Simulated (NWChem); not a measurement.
```json
[
 {"": "A", "SMILES": "[CH3][Zr]([F])([F])[F]", "formula": "CH3F3Zr", "geometry optimised at": "PBE0/def2-SVP"},
 {"": "B", "SMILES": "[CH3][Ga]([Cl])[Cl]", "formula": "CH3Cl2Ga", "geometry optimised at": "B3LYP/6-31G* (spherical d)"},
 {"": "C", "SMILES": "[F][Ca][F]", "formula": "CaF2", "geometry optimised at": "PBE0-D3(BJ)/def2-TZVP"},
 {"": "D", "SMILES": "[Cl][Mo]([F])(=[S])=[O]", "formula": "MoSOClF", "geometry optimised at": "PBE0/def2-SVP"}
]
```

Question: Rank by dipole moment, lowest first, as NWChem gives it at B97-D/def2-SVP; def2 core potentials past Kr.

Answer: D (0.71 D), A (1.04 D), B (2.87 D), C (3.91 D)
